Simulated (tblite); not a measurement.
Compound: C₈H₁₄BN.
SMILES with atom numbers: `[CH:1]#[C:2][BH2-:3][N@+:4]1([CH3:5])[CH2:6][CH2:7][C:8](=[CH2:9])[CH2:10]1` (hydrogens: H11 on C1; H12, H13 on B3; H14, H15, H16 on C5; H17, H18 on C6; H19, H20 on C7; H21, H22 on C9; H23, H24 on C10)
Bond orders are those of one Lewis drawing.

Computed with GFN2-xTB (tblite), gas phase: L-BFGS steps from a force-field or distance-geometry start until the largest atomic force falls under 0.01 eV/Å.

Step 22: E = -771.4004 eV
```
atom  x, y, z in Å  |  force x, y, z in eV/Å
C1      3.3877    1.6804   -0.2850    0.020   0.013   0.011
C2      2.6319    0.7977   -0.5897   -0.003   0.001  -0.053
B3      1.6875   -0.3166   -1.1054   -0.065  -0.025   0.023
N4      0.4002   -0.4040   -0.0634    0.133   0.012  -0.071
C5      0.8885   -0.7724    1.2650   -0.036   0.028  -0.033
C6     -0.5840   -1.3730   -0.5731    0.112   0.011   0.003
C7     -1.9429   -0.9465   -0.0208    0.043  -0.010  -0.005
C8     -1.7745    0.5313    0.2008   -0.007   0.037  -0.029
C9     -2.7302    1.3926    0.4888   -0.075   0.065   0.041
C10    -0.3280    0.8741   -0.0203    0.054  -0.052  -0.021
H11     4.0611    2.4466   -0.0259    0.004   0.016   0.054
H12     2.1842   -1.4029   -1.0926    0.035   0.002  -0.025
H13     1.2083   -0.0284   -2.1676    0.065  -0.023   0.002
H14     1.6190   -0.0296    1.5854   -0.015  -0.028  -0.025
H15     0.0799   -0.8242    1.9967   -0.048   0.002  -0.015
H16     1.3941   -1.7358    1.2102   -0.047   0.040  -0.007
H17    -0.2940   -2.3861   -0.2957   -0.015   0.017  -0.001
H18    -0.5726   -1.3004   -1.6635   -0.054  -0.007   0.068
H19    -2.7440   -1.1635   -0.7262   -0.045  -0.004   0.042
H20    -2.1785   -1.4486    0.9210    0.003  -0.007  -0.011
H21    -2.5246    2.4376    0.6398    0.009   0.019  -0.016
H22    -3.7578    1.0888    0.5780   -0.033  -0.021   0.052
H23    -0.2115    1.3677   -0.9927    0.001  -0.034   0.099
H24     0.0884    1.5350    0.7436   -0.037  -0.053  -0.083
```

Step 23: E = -771.4035 eV
```
atom  x, y, z in Å  |  force x, y, z in eV/Å
C1      3.3835    1.6803   -0.2721    0.004  -0.005   0.002
C2      2.6374    0.7924   -0.5862   -0.002   0.036  -0.038
B3      1.6923   -0.3192   -1.1059   -0.059  -0.034   0.032
N4      0.4012   -0.4038   -0.0683    0.108  -0.011  -0.026
C5      0.8843   -0.7698    1.2619   -0.018   0.017   0.012
C6     -0.5855   -1.3695   -0.5780    0.102  -0.005   0.000
C7     -1.9415   -0.9489   -0.0129    0.050  -0.015  -0.020
C8     -1.7723    0.5287    0.2026   -0.016   0.044  -0.015
C9     -2.7255    1.3910    0.4936   -0.071   0.059   0.031
C10    -0.3285    0.8721   -0.0306    0.052  -0.043  -0.021
H11     4.0497    2.4506   -0.0063    0.008   0.011   0.053
H12     2.1853   -1.4061   -1.0923    0.045  -0.019  -0.019
H13     1.2192   -0.0309   -2.1696    0.050  -0.012  -0.015
H14     1.6193   -0.0306    1.5793    0.003  -0.024  -0.027
H15     0.0791   -0.8124    1.9985   -0.064   0.005  -0.052
H16     1.3821   -1.7378    1.2128   -0.040   0.047  -0.013
H17    -0.2951   -2.3856   -0.3149    0.004   0.002   0.016
H18    -0.5768   -1.2831   -1.6666   -0.087  -0.021   0.030
H19    -2.7521   -1.1684   -0.7069   -0.023  -0.007   0.023
H20    -2.1684   -1.4492    0.9321    0.027  -0.010  -0.011
H21    -2.5167    2.4351    0.6380    0.005   0.060  -0.007
H22    -3.7518    1.0880    0.5877   -0.067  -0.023   0.063
H23    -0.2214    1.3527   -1.0091    0.008  -0.001   0.060
H24     0.0907    1.5442    0.7206   -0.018  -0.051  -0.057
```

Step 24: E = -771.4060 eV
```
atom  x, y, z in Å  |  force x, y, z in eV/Å
C1      3.3796    1.6800   -0.2606   -0.003  -0.014  -0.003
C2      2.6412    0.7883   -0.5831   -0.004   0.053  -0.025
B3      1.6951   -0.3222   -1.1051   -0.018  -0.028   0.022
N4      0.4037   -0.4040   -0.0728    0.037  -0.025   0.016
C5      0.8806   -0.7673    1.2594    0.000   0.006   0.039
C6     -0.5850   -1.3665   -0.5823    0.048  -0.019   0.000
C7     -1.9391   -0.9510   -0.0067    0.038  -0.007  -0.020
C8     -1.7708    0.5275    0.2039   -0.021   0.034   0.002
C9     -2.7226    1.3908    0.4981   -0.041   0.032   0.014
C10    -0.3283    0.8695   -0.0399    0.023  -0.022  -0.014
H11     4.0396    2.4539    0.0112    0.005  -0.001   0.047
H12     2.1864   -1.4095   -1.0921    0.050  -0.028  -0.011
H13     1.2289   -0.0330   -2.1706    0.033  -0.006  -0.029
H14     1.6202   -0.0319    1.5733    0.020  -0.010  -0.017
H15     0.0775   -0.8021    1.9993   -0.074   0.013  -0.080
H16     1.3715   -1.7385    1.2150   -0.027   0.031  -0.014
H17    -0.2955   -2.3852   -0.3318    0.024  -0.015   0.030
H18    -0.5828   -1.2684   -1.6688   -0.094  -0.031  -0.011
H19    -2.7587   -1.1731   -0.6900    0.011  -0.009   0.009
H20    -2.1583   -1.4501    0.9411    0.047  -0.008  -0.010
H21    -2.5101    2.4345    0.6368   -0.009   0.074  -0.001
H22    -3.7482    1.0873    0.5969   -0.068  -0.014   0.070
H23    -0.2300    1.3394   -1.0224    0.017   0.031   0.000
H24     0.0931    1.5513    0.6989    0.007  -0.037  -0.015
```

Step 25: E = -771.4078 eV
```
atom  x, y, z in Å  |  force x, y, z in eV/Å
C1      3.3769    1.6797   -0.2527   -0.002  -0.011  -0.002
C2      2.6431    0.7863   -0.5812   -0.011   0.047  -0.014
B3      1.6964   -0.3248   -1.1038    0.029  -0.015   0.000
N4      0.4063   -0.4045   -0.0758   -0.031  -0.023   0.030
C5      0.8782   -0.7653    1.2584    0.007   0.000   0.035
C6     -0.5836   -1.3648   -0.5853   -0.011  -0.024   0.000
C7     -1.9366   -0.9523   -0.0028    0.018   0.007  -0.006
C8     -1.7702    0.5274    0.2046   -0.020   0.018   0.012
C9     -2.7215    1.3914    0.5015   -0.009   0.005   0.000
C10    -0.3277    0.8672   -0.0466   -0.013   0.003  -0.010
H11     4.0327    2.4559    0.0238    0.000  -0.012   0.041
H12     2.1878   -1.4124   -1.0920    0.048  -0.025  -0.003
H13     1.2360   -0.0344   -2.1714    0.020  -0.008  -0.031
H14     1.6216   -0.0331    1.5689    0.027   0.004  -0.002
H15     0.0751   -0.7948    1.9983   -0.076   0.020  -0.087
H16     1.3640   -1.7383    1.2165   -0.012   0.005  -0.009
H17    -0.2952   -2.3853   -0.3431    0.037  -0.024   0.037
H18    -0.5891   -1.2591   -1.6705   -0.079  -0.036  -0.033
H19    -2.7626   -1.1766   -0.6785    0.039  -0.011  -0.001
H20    -2.1500   -1.4509    0.9467    0.057  -0.005  -0.007
H21    -2.5059    2.4355    0.6361   -0.027   0.057   0.000
H22    -3.7471    1.0869    0.6044   -0.041   0.004   0.070
H23    -0.2356    1.3307   -1.0314    0.024   0.045  -0.042
H24     0.0952    1.5555    0.6834    0.028  -0.020   0.023
```

Question: Estimate the geometry and energy of step 26. (The exact step hangs on the optimiser's Hessian estimate; all steps are aligned on step 25, rigid shifts and turns removed.)

Answer: E = -771.4095 eV, largest force 0.107 eV/Å
```
atom  x, y, z in Å  |  force x, y, z in eV/Å
C1      3.3750    1.6795   -0.2464   -0.001  -0.004   0.001
C2      2.6445    0.7856   -0.5806   -0.019   0.033  -0.002
B3      1.6981   -0.3272   -1.1028    0.065  -0.001  -0.028
N4      0.4082   -0.4052   -0.0780   -0.076  -0.010   0.016
C5      0.8762   -0.7636    1.2581    0.004  -0.002   0.010
C6     -0.5824   -1.3641   -0.5878   -0.059  -0.024  -0.001
C7     -1.9341   -0.9534    0.0003   -0.005   0.020   0.013
C8     -1.7701    0.5278    0.2053   -0.014   0.003   0.015
C9     -2.7211    1.3922    0.5044    0.016  -0.014  -0.008
C10    -0.3273    0.8654   -0.0524   -0.039   0.027  -0.008
H11     4.0272    2.4574    0.0353   -0.004  -0.021   0.033
H12     2.1904   -1.4151   -1.0922    0.042  -0.013   0.008
H13     1.2428   -0.0360   -2.1728    0.009  -0.015  -0.023
H14     1.6231   -0.0341    1.5655    0.025   0.012   0.012
H15     0.0711   -0.7885    1.9955   -0.070   0.026  -0.076
H16     1.3574   -1.7381    1.2175    0.000  -0.020   0.001
H17    -0.2944   -2.3858   -0.3513    0.042  -0.024   0.035
H18    -0.5962   -1.2525   -1.6722   -0.054  -0.041  -0.038
H19    -2.7652   -1.1795   -0.6689    0.058  -0.013  -0.009
H20    -2.1421   -1.4516    0.9511    0.059  -0.003   0.000
H21    -2.5030    2.4374    0.6353   -0.047   0.023   0.000
H22    -3.7470    1.0863    0.6124   -0.002   0.024   0.065
H23    -0.2397    1.3248   -1.0390    0.028   0.044  -0.061
H24     0.0970    1.5582    0.6713    0.043  -0.007   0.048
```

The energy changes by -0.0017 eV. The first-order estimate −F·Δx gives -0.0023 eV and the mean of the old and new forces, exact on a quadratic surface, -0.0017 eV. The step makes an angle of 75° with the force vector and moves no atom by more than 0.013 Å.

The cost below is that of the whole relaxation. The run took 1.5 s of wall time on one thread of an Arm Neoverse N1, on a shared host.
